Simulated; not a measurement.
The gradient vanishes at this geometry of [IF4]+.

```xyz
5

I      0.0000     0.0000     0.0000
F      1.8917     0.0000     0.0000
F      0.0000     1.8917     0.0000
F     -1.8917     0.0000     0.0000
F      0.0000    -1.8917     0.0000
```
Charge +1, spin multiplicity 1.

Question: Minimum or saddle, according to B3LYP (VWN5)-D3(BJ)/def2-TZVP with def2 ECPs, restricted?

Answer: Saddle of order 2, 443i, 112i cm⁻¹. Vibrational wavenumbers (cm⁻¹): 443i, 112i, 169, 169, 248, 598, 620, 620, 626. The lowest imaginary mode moves mainly F2, F3, F4, F5, I1. Stepping along it and relaxing lowers the energy by 52.7 kcal/mol: the bonds are kept, in a shape that is square pyramidal with the centre at the apex (that point against this one: F–I 1.84 against 1.89 Å; sorted bond angles differing by up to 44°), and the point group is then C4v (first-order saddle, 85i cm⁻¹). Further pushes lead 2.99 kcal/mol lower still, to a minimum (same bonds, four-coordinate with largest angles of 165° and 102°; C2v). The finite-difference Hessian keeps the D3 coordination weights fixed.
